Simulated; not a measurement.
Reactions of `P[SiH]1CC1`.

Program: an electronic-structure code. Geometries: PBE0-D4/def2-TZVP. ΔE: electronic, gas phase. CCSD(T)/CBS adds triple-zeta CCSD(T) − MP2 to the extrapolated MP2 energy (def2 sets, frozen cores). This one scheme is used for every species. DFT in def2-TZVPP. def2 core potentials past Kr. For Ge, Sb, Se outer-core shells are correlated without core-valence functions, which leaves a few kJ/mol of doubt a bond. Scalar relativity is left out up to krypton. Each species was taken in one conformer, which may not be the lowest. Close contacts that the SMILES don't draw, and that count in the energies: Cl···Al 2.53 Å in `[AlH2][SiH2][SiH2]Cl`.

| reaction | MP2/CBS(def2) (kJ/mol) | HF/CBS(def2) (kJ/mol) | B2PLYP (kJ/mol) | ωB97X-V (kJ/mol) | CCSD(T)/CBS(def2) (kJ/mol) |
| --- | --- | --- | --- | --- | --- |
| `P[SiH]1CC1` + `CS[SiH3]` → `CS[SiH]1CC1` + `[SiH3]P` | 5 | 4 | 4 | 3 | 4 |
| `P[SiH]1CC1` + `BC[SiH2]CC` → `CC[SiH2]P` + `BC[SiH]1CC1` | 3 | 16 | 5 | 5 | 4 |
| `P[SiH]1CC1` + `C[SiH](F)S` → `C[SiH](F)P` + `S[SiH]1CC1` | 19 | 16 | 18 | 17 | 17 |
| `P[SiH]1CC1` + `[SeH][SiH2][SeH]` → `P[Se][SiH2][SeH]` + `C1C[SiH2]1` | 5 | 3 | 8 | 11 | 9 |
| `P[SiH]1CC1` + `[SH][GeH2][Cl]` → `Cl[SiH]1CC1` + `[PH2][GeH2][SH]` | -20 | -17 | -17 | -16 | -19 |
| `P[SiH]1CC1` + `N[SiH3]` → `[SiH3]NP` + `C1C[SiH2]1` | 45 | 24 | 41 | 39 | 44 |
| `P[SiH]1CC1` + `[OH][SbH2]` → `P[O][SbH2]` + `C1C[SiH2]1` | 38 | 12 | 33 | 34 | 37 |
| `P[SiH]1CC1` + `[BH2][GeH2][F]` → `[BH2][GeH2][PH2]` + `F[SiH]1CC1` | -71 | -70 | -68 | -63 | -70 |
| `P[SiH]1CC1` + `OB(F)F` → `FB(F)OP` + `C1C[SiH2]1` | 62 | 28 | 50 | 50 | 57 |
| `P[SiH]1CC1` + `[AlH2][SiH2][SiH2]Cl` → `Cl[SiH2][SiH]1CC1` + `[AlH2][SiH2]P` | 29 | 9 | 24 | 29 | 28 |

Largest T1 diagnostic: 0.015, for `P[O][SbH2]`.

Wall-clock times of runs on species here (5 to 16 atoms): PBE0-D4/def2-TZVPP single point (28 runs), 0.6 to 19 s each; wB97X-V/def2-TZVPP single point (28 runs), 1.8 to 30 s each; PBE0-D4/def2-TZVP relaxation (28 runs), 4 s to 3.4 min each; CCSD(T)/def2-TZVPP single point (28 runs), 3.6 s to 21 min each; PBE0-D4/def2-TZVP vibrational analysis (26 runs), 15 s to 7.7 min each. They ran on 2 to 4 threads of various AMD EPYC, Arm Neoverse and Intel Xeon processors (where recorded). Some hosts were shared, and the program was a development build.
